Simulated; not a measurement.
Molecule: N₄H, charge 1, multiplicity 1. It need not be the lowest isomer of its formula. 
Structure (B3LYP-D3(BJ)/def2-TZVP minimum search):
```xyz
5

N      0.0000     0.0000    -2.3701
N      0.0000     0.0000    -1.2824
H      0.0000     0.0000     0.0000
N      0.0000     0.0000     1.2824
N      0.0000     0.0000     2.3701
```
Charge +1, spin multiplicity 1.

Basis-set convergence of Hartree-Fock and CCSD(T) correlation energies (hartree) with the program. Cores are frozen in the correlated levels unless marked. Spin-orbit coupling is left out. No relativistic terms.

| basis | functions | E(HF) | E(corr, CCSD(T)) |
|---|---|---|---|
| cc-pVDZ | - | -218.12392 | -0.65908 |
| cc-pVTZ | 134 | … | … |

Task: Fill in the missing entries.

Result: 
- cc-pVTZ, E(HF): -218.18107
- cc-pVTZ, E(corr, CCSD(T)): -0.79338
